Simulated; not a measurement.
Results of a calculation; reference values are marked as such.
All-electron atom: Te VI in [Kr] 4d10 5p1 (not the ground configuration).

Code: a radial shooting solver on a logarithmic mesh with Libxc functionals. Model: scalar-relativistic Kohn-Sham, LDA (Slater exchange, Perdew-Wang correlation), spin-polarised, spherical densities, finite nucleus; open shells are filled with parallel spins first (spin-orbit coupling, left out, can overturn this in heavy ions); Fermi nuclear charge, rms radius 4.7423 fm.

Energy parts (hartree):
| part | energy |
|---|---|
| total | -6782.60653 |
| kinetic | 7104.41888 |
| electron-nucleus | -16309.43780 |
| Hartree | 2590.46463 |
| exchange-correlation | -168.05224 |

Orbitals (lengths in bohr, moments of r in powers of bohr; <r^-3> diverges for s and p1/2):
| orbital | occ. | eigenvalue (hartree) | <r^-3> |
|---|---|---|---|
| 1s up | 1 | -1163.191 | - |
| 1s down | 1 | -1163.189 | - |
| 2s up | 1 | -180.2846 | - |
| 2s down | 1 | -180.2836 | - |
| 2p up | 3 | -162.1708 | 5390 |
| 2p down | 3 | -162.1692 | 5390 |
| 3s up | 1 | -37.62356 | - |
| 3s down | 1 | -37.62175 | - |
| 3p up | 3 | -31.73296 | 1019 |
| 3p down | 3 | -31.73099 | 1019 |
| 3d up | 5 | -22.79647 | 140.6 |
| 3d down | 5 | -22.79465 | 140.6 |
| 4s up | 1 | -8.20612 | - |
| 4s down | 1 | -8.20205 | - |
| 4p up | 3 | -6.37163 | 197.2 |
| 4p down | 3 | -6.36678 | 197.4 |
| 4d up | 5 | -3.68747 | 20.26 |
| 4d down | 5 | -3.67853 | 20.37 |
| 5p up | 1 | -1.99428 | 32.66 |
| 5p down | 0 | -1.94185 | 33.05 |

The highest occupied level is 5p up at -54.267 eV. The electron density at the nucleus is 2.339e+05 e/bohr^3 (large components only). The spin density at the nucleus is -0.2477 e/bohr^3 (1s -0.1768, 2s 0.0455, 3s -0.0046, 4s -0.1119). The density falls to 0.001 e/bohr^3 at r = 3.17 bohr. Spin moment in Bohr magnetons: 1.

Timing: the calculation behind this took 0.13 s on one thread (processor not recorded).
